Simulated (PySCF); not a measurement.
Structure problem from calculated spectra and properties.

Formula: C8H10F2.

* 13C NMR: chemical shifts (computed TMS as zero) by class: 136.6 (1 C), 132.7 (1 C), 94.1 (1 C), 92.9 (1 C), 85.0 (1 C), 81.1 (1 C), 24.3 (1 C), 4.8 (1 C) ppm [GIAO PBE0/pcSseg-1]
* NMR, other nuclei: isotropic shieldings of nuclei other than C and H, by class: 385 (1 F), 388 (1 F) ppm [GIAO PBE0/pcSseg-1]
* Dipole: 1.32 D [PBE0/pcSseg-1]
* 1H NMR: chemical shifts (computed TMS as zero) by class: 6.02 (1 H), 5.96 (1 H), 5.94 (1 H), 5.49 (1 H), 2.08 (3 H), 1.44 (3 H) ppm [GIAO PBE0/pcSseg-1]
* Rotational structure: rotational constants A, B, C: 1.995, 0.560, 0.499 GHz [GFN2-xTB]

Gas-phase values; electronic properties from PySCF, density fitting. Levels stand in brackets. The structure is a single GFN2-xTB conformer in the gas phase; no vibrational or solvent corrections. GFN2-xTB frequencies show an imaginary mode (22i cm⁻¹), so this geometry is no minimum at that level. NMR values are class means; diastereotopic atoms form classes of their own.

Question: Propose a structure and show how it fits.

Answer: Numbering: `[CH3:1][C:2]#[C:3][C@@H:4]([F:5])/[CH:6]=[CH:7]/[C@@H:8]([CH3:9])[F:10]`. Its formula, C8H10F2, gives 3 degrees of unsaturation: 0 rings and 3 π bonds in the structure found. 8 carbons fall into 8 classes; from least to most shielded: alkene CH carbon [C7] (136.6 ppm), alkene CH carbon [C6] (132.7 ppm), alkyne carbon [C2] (94.1 ppm), sp3 C–F carbon [C8] (92.9 ppm), sp3 C–F carbon [C4] (85.0 ppm), alkyne carbon [C3] (81.1 ppm), methyl carbon [C9] (24.3 ppm), propargylic carbon [C1] (4.8 ppm). Hydrogen classes from least to most shielded: 1 H on an alkene CH carbon, C7 (6.02 ppm), 1 H on an alkene CH carbon, C6 (5.96 ppm), 1 H on an sp3 C–F carbon, C4 (5.94 ppm), 1 H on an sp3 C–F carbon, C8 (5.49 ppm), 3 H on a propargylic carbon, C1 (2.08 ppm), 3 H on a methyl carbon, C9 (1.44 ppm, a mean of values up to 0.6 ppm apart in this geometry). The other shieldings belong to: 385 ppm, alkyl fluorine [F5]; 388 ppm, alkyl fluorine [F10]. The optimised geometry has point group C1 and is an asymmetric top. Structure: `[C@H](C)(F)/C=C/[C@@H](C#CC)F`. Computed isomers that give other values at the same levels: `C=C[C@@H]1[C@@]2(F)CC[C@]1(F)C2` (13C chemical shifts (computed TMS as zero) by class: 140.0 (1 C), 127.5 (1 C), 92.9 (2 C), 68.6 (1 C), 46.2 (1 C), 36.1 (2 C) ppm); `C=C/C(C=C(F)F)=C\CC` (13C chemical shifts (computed TMS as zero) by class: 168.6 (1 C), 142.2 (1 C), 138.9 (1 C), 135.4 (1 C), 129.0 (1 C), 90.1 (1 C), 26.8 (1 C), 16.3 (1 C) ppm); `C=C(/C=C\F)C(=C)CCF` (13C chemical shifts (computed TMS as zero) by class: 158.2 (1 C), 153.2 (1 C), 151.4 (1 C), 123.9 (1 C), 123.5 (1 C), 121.1 (1 C), 86.3 (1 C), 48.0 (1 C) ppm). The assignments are read from this structure; whether some other isomer fits the data as well wasn't checked. The mirror image fits equally.

The values belong to the conformer `[CH3:1][C:2]#[C:3][C@@H:4]([F:5])/[CH:6]=[CH:7]/[C@@H:8]([CH3:9])[F:10]`: C3–C4–C6–C7 -118°, C6–C7–C8–C9 -116°.

Time and hardware: 4 timed runs behind this (PBE0/pcSseg-1 NMR shielding; inputs of 20 atoms) took 38 s to 3.6 min of wall time each, on one thread of various Arm Neoverse and Intel Xeon processors. The hosts were shared with other jobs.
